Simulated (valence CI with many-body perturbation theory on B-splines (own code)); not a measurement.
## E1 transitions of Th⁸⁴⁺

Calculated by relativistic CI+MBPT: four valence electrons over a frozen Dirac-Fock core [He], radial functions for each j: 11 s, 11 p, 9 d, 7 f, 5 g, 2 h, 1 i, with the one-electron correlation potential Σ1, the two-electron term Σ2, the three-electron term Σ3, Breit, model QED; selected CI, second order for the rest (own B-spline code, finite nucleus).

No measured spectrum was set against this ion. As an estimate, large intervals hold to a few tenths of a per cent, small ones and those within an open d or f shell to about a per cent. Among the levels kept, up to 310 cm⁻¹ of a level comes from second order outside the variational space, and about a tenth of that is noise between levels of different J, which matters for small intervals.

Lines 151 to 200 of 241 in falling wavelength, among levels below 22121 eV, chosen from the strongest by gf and those to the six lowest levels. Wavelengths and rates use the calculated energies. Electric multipoles are in the length gauge, E1 and E2 with the static RPA response of the core. Weak lines are less certain than strong ones. Lines between different terms over intervals too small for the method are left out, as are lines whose strength nearly cancels. The highest levels of a list are the least certain.

Levels are named by their leading jj configuration (3d3/2^4 stands for four electrons in 3d with j = 3/2), which in mixed levels can hold well under half, so a name can repeat and another be missing. Letters in brackets count levels of one name in rising energy.

```
λ vac (Å)                           Upper                   Lower   A (s⁻¹)  log gf  Branch %
   0.8398          (2s^2 2p3/2 3d5/2) J=2      (2s^2 2p3/2^2) J=2  2.43e+15    0.11      96.9
   0.8392          (2s 2p1/2^2 3p3/2) J=2  (2s^2 2p1/2 2p3/2) J=2  3.55e+13   -1.73       9.4
   0.8387          (2s^2 2p3/2 3d5/2) J=3      (2s^2 2p3/2^2) J=2  5.26e+15    0.59      99.0
   0.8383          (2s 2p1/2^2 3p3/2) J=2  (2s^2 2p1/2 2p3/2) J=1  3.27e+14   -0.76      86.7
   0.8378          (2s^2 2p3/2 3d5/2) J=1      (2s^2 2p3/2^2) J=2  3.15e+14   -1.00       8.5
   0.8362  (2s 2p1/2 2p3/2 3p3/2) J=2 [c]      (2s^2 2p3/2^2) J=2  4.30e+12   -2.65       0.6
   0.8361  (2s 2p1/2 2p3/2 3p3/2) J=3 [c]      (2s^2 2p3/2^2) J=2  2.07e+14   -0.82      29.1
   0.8348  (2s 2p1/2 2p3/2 3p3/2) J=2 [d]      (2s^2 2p3/2^2) J=2  3.04e+13   -1.80       5.6
   0.8347  (2s 2p1/2 2p3/2 3p3/2) J=1 [c]      (2s^2 2p3/2^2) J=2  3.55e+12   -2.95       0.6
   0.8342  (2s 2p1/2 2p3/2 3p3/2) J=1 [d]      (2s^2 2p3/2^2) J=2  9.82e+12   -2.51       4.1
   0.7537          (2s^2 2p3/2 3p1/2) J=2  (2s 2p1/2^2 2p3/2) J=1  3.28e+12   -2.86      16.2
   0.7485          (2s^2 2p3/2 3p1/2) J=1  (2s 2p1/2^2 2p3/2) J=2  3.04e+12   -3.12      13.8
   0.7485          (2s^2 2p3/2 3p1/2) J=2  (2s 2p1/2^2 2p3/2) J=2  1.61e+12   -3.17       7.9
   0.7442     (2s 2p1/2 2p3/2 3s) J=2 [b]  (2s 2p1/2^2 2p3/2) J=1  1.54e+13   -2.20       1.8
   0.7425     (2s 2p1/2 2p3/2 3s) J=2 [a]  (2s 2p1/2^2 2p3/2) J=2  7.44e+13   -1.51      18.3
   0.7408     (2s 2p1/2 2p3/2 3s) J=1 [a]  (2s 2p1/2^2 2p3/2) J=2  1.08e+14   -1.58      12.4
   0.7408     (2s 2p1/2 2p3/2 3s) J=1 [b]  (2s 2p1/2^2 2p3/2) J=1  1.11e+14   -1.56      11.4
   0.7408         (2s 2p1/2 2p3/2 3s) J=0  (2s 2p1/2^2 2p3/2) J=1  1.30e+14   -1.97      13.0
   0.7406         (2s 2p1/2 2p3/2 3s) J=3  (2s 2p1/2^2 2p3/2) J=2  1.33e+14   -1.12      28.7
   0.7403     (2s 2p1/2 2p3/2 3s) J=1 [c]  (2s 2p1/2^2 2p3/2) J=1  2.42e+13   -2.22       5.3
   0.7402     (2s 2p1/2 2p3/2 3s) J=2 [c]  (2s 2p1/2^2 2p3/2) J=1  1.00e+14   -1.39      19.4
   0.7396             (2s^2 2p1/2 3s) J=1      (2s^2 2p1/2^2) J=0  1.19e+14   -1.53      15.5
   0.7390     (2s 2p1/2 2p3/2 3s) J=2 [b]  (2s 2p1/2^2 2p3/2) J=2  5.48e+13   -1.65       6.5
   0.7370             (2s^2 2p3/2 3s) J=2  (2s^2 2p1/2 2p3/2) J=2  7.97e+13   -1.49      16.5
   0.7365             (2s^2 2p3/2 3s) J=1  (2s^2 2p1/2 2p3/2) J=2  1.28e+14   -1.50      13.8
   0.7363             (2s^2 2p3/2 3s) J=2  (2s^2 2p1/2 2p3/2) J=1  7.21e+13   -1.53      14.9
   0.7357             (2s^2 2p3/2 3s) J=1  (2s^2 2p1/2 2p3/2) J=1  2.99e+13   -2.14       3.2
   0.7195  (2s 2p1/2 2p3/2 3p1/2) J=1 [a]  (2s^2 2p1/2 2p3/2) J=2  1.19e+14   -1.56      25.7
   0.7187  (2s 2p1/2 2p3/2 3p1/2) J=1 [a]  (2s^2 2p1/2 2p3/2) J=1  3.36e+14   -1.11      72.7
   0.7183  (2s 2p1/2 2p3/2 3p1/2) J=2 [a]  (2s^2 2p1/2 2p3/2) J=1  8.36e+14   -0.49      98.8
   0.7179       (2p1/2^2 2p3/2 3p1/2) J=1  (2s 2p1/2^2 2p3/2) J=1  3.23e+14   -1.13      16.1
   0.7179       (2p1/2^2 2p3/2 3p1/2) J=2  (2s 2p1/2^2 2p3/2) J=1  9.47e+14   -0.44      47.4
   0.7177      (2s 2p1/2 2p3/2 3p1/2) J=3  (2s^2 2p1/2 2p3/2) J=2  1.21e+15   -0.19      99.3
   0.7172          (2s 2p1/2^2 3p1/2) J=1      (2s^2 2p1/2^2) J=0  1.26e+15   -0.54      99.2
   0.7152  (2s 2p1/2 2p3/2 3p1/2) J=2 [b]  (2s^2 2p1/2 2p3/2) J=2  7.19e+14   -0.56      83.3
   0.7145  (2s 2p1/2 2p3/2 3p1/2) J=2 [b]  (2s^2 2p1/2 2p3/2) J=1  1.33e+14   -1.29      15.4
   0.7135  (2s 2p1/2 2p3/2 3p1/2) J=1 [b]  (2s^2 2p1/2 2p3/2) J=2  3.52e+14   -1.09      29.3
   0.7135  (2s 2p1/2 2p3/2 3p1/2) J=2 [c]  (2s^2 2p1/2 2p3/2) J=2  4.73e+14   -0.74      60.7
   0.7131       (2p1/2^2 2p3/2 3p1/2) J=1  (2s 2p1/2^2 2p3/2) J=2  1.60e+15   -0.44      80.0
   0.7131       (2p1/2^2 2p3/2 3p1/2) J=2  (2s 2p1/2^2 2p3/2) J=2  9.70e+14   -0.43      48.6
   0.7128      (2s 2p1/2 2p3/2 3p1/2) J=0  (2s^2 2p1/2 2p3/2) J=1  1.20e+15   -1.04      92.0
   0.7128  (2s 2p1/2 2p3/2 3p1/2) J=1 [b]  (2s^2 2p1/2 2p3/2) J=1  7.44e+14   -0.77      62.1
   0.7128  (2s 2p1/2 2p3/2 3p1/2) J=2 [c]  (2s^2 2p1/2 2p3/2) J=1  2.08e+14   -1.10      26.7
   0.7105  (2s 2p1/2 2p3/2 3p1/2) J=1 [c]  (2s^2 2p1/2 2p3/2) J=2  6.79e+14   -0.81      74.4
   0.7099  (2s 2p1/2 2p3/2 3p1/2) J=1 [c]  (2s^2 2p1/2 2p3/2) J=1  1.26e+14   -1.54      13.8
   0.7089          (2s^2 2p3/2 3p3/2) J=1  (2s 2p1/2^2 2p3/2) J=1  8.35e+12   -2.72      24.9
   0.7073          (2s^2 2p3/2 3p3/2) J=2  (2s 2p1/2^2 2p3/2) J=1  5.36e+12   -2.70      16.2
   0.7058          (2s^2 2p3/2 3p3/2) J=0  (2s 2p1/2^2 2p3/2) J=1  9.52e+12   -3.15      23.1
   0.7042          (2s^2 2p3/2 3p3/2) J=3  (2s 2p1/2^2 2p3/2) J=2  9.27e+12   -2.32      29.2
   0.7026          (2s^2 2p3/2 3p3/2) J=2  (2s 2p1/2^2 2p3/2) J=2  4.83e+12   -2.75      14.6
```

The run behind this needed 2.7 min (wall time) on one thread of AMD EPYC 9R45 (Zen 5). The host was shared with other jobs.
